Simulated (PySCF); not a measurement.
Si2GeH8O3

Si2GeH8O3 is a small molecule, neutral, singlet. The structure, one conformer, was relaxed in the gas phase by PBE0-D3(BJ)/def2-SVP. No frequency run checks that it is a minimum.

SMILES: [OH][Ge]([OH])([SiH3])[O][SiH3]

```xyz
14

Ge    0.600    0.403    0.504
Si   -0.099    2.431   -0.512
O     0.145   -1.005   -0.484
Si   -1.180   -2.010   -0.470
O     2.345    0.198    0.731
O    -0.176    0.242    2.087
H     0.319    3.585    0.334
H    -1.584    2.394   -0.644
H     0.532    2.522   -1.861
H    -2.450   -1.224   -0.384
H    -1.128   -2.961    0.681
H    -1.174   -2.789   -1.742
H     2.664   -0.537    0.193
H     0.337   -0.317    2.683
```
Atoms count from 1 in this order.

Shieldings: GIAO PBE0/pcSseg-1. Shifts are against computed references at the same level: H TMS (σ 31.27 ppm), Si TMS (σ 352.0 ppm). Core levels by delta-SCF with SCAN, pcX-2 on the ionised atom and pcseg-1 elsewhere, spin-free X2C (2p3/2 is the spin-free 2p value less a third of a first-order spin-orbit splitting); from the vacuum level, for chosen atoms.

(1) Give the shieldings and core levels atom by atom.

(2) By CAM-B3LYP/def2-SVPD (TDDFT singlets, Tamm-Dancoff triplets, ionisation by delta-SCF), where does absorption start, and what does vertical ionisation take?

Answers

(1) 
| atoms | bonded to | σ (ppm) | δ (ppm) | core level (eV) |
| --- | --- | --- | --- | --- |
| Ge1 | 3 O + 1 Si | 1287.2 | - | - |
| Si2 | 1 Ge + 3 H | 458.8 | -106.8 | 2p3/2 107.11 |
| O3 | 1 Ge + 1 Si | 266.9 | - | 1s 537.33 |
| Si4 | 1 O + 3 H | 389.6 | -37.6 | 2p3/2 107.30 |
| O5 | 1 Ge + 1 H | 264.5 | - | 1s 538.08 |
| O6 | 1 Ge + 1 H | 258.2 | - | 1s 538.03 |
| H7 H8 H9 | 1 Si | 27.59 | 3.68 | - |
| H10 H11 H12 | 1 Si | 26.28 | 4.99 | - |
| H13 | 1 O | 29.95 | 1.32 | - |
| H14 | 1 O | 29.69 | 1.58 | - |

Values are those of this one static structure, with the three H of a rotating XH3 group averaged; atoms that internal rotation interchanges would show their mean in an NMR spectrum.

(2) The lowest singlet lies at 7.09 eV (f 0.110), the lowest triplet at 6.51 eV; vertical ionisation takes 10.37 eV.

Shieldings and excitations lack spin-orbit coupling, which matters at and next to atoms heavier than Zn.

The 3 runs behind this took 5.2 min in all, one thread each of Arm Neoverse V2 on a shared host, launched as `OMP_NUM_THREADS=1 python cluster_run.py task.json out`.
